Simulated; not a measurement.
All-electron atom: Md65+ in [Kr]. All-electron calculation, scalar-relativistic Kohn-Sham, PBE, spin-unpolarised, spherical densities, point nucleus. Program: a radial shooting solver on a logarithmic mesh with Libxc functionals.

Radial electron density D(r) = 4 pi r^2 rho(r):

r (bohr),D(r) (e/bohr)
0.001005,37.76
0.001277,49.30
0.001611,62.86
0.002048,79.28
0.002582,96.93
0.003283,115.7
0.00414,132.5
0.005263,145.5
0.006637,151.2
0.008437,148.6
0.01064,140.0
0.01353,131.7
0.01706,133.9
0.02169,153.3
0.02735,182.5
0.03477,201.4
0.04384,189.8
0.05574,158.2
0.07029,148.2
0.08936,172.6
0.1127,179.4
0.1433,128.6
0.1807,72.36
0.2297,54.59
0.2896,42.17
0.3682,16.75
0.4643,2.887
0.5903,0.1592
0.7444,0.002709

D(r) has 3 maxima, at r = 0.00696, 0.0359, 0.104 bohr, and minima at 0.0148, 0.0665 bohr, inside which lie 1.81, 10.65 electrons.

Run time: the run behind this took 0.1 s of wall time on one thread (processor not recorded).
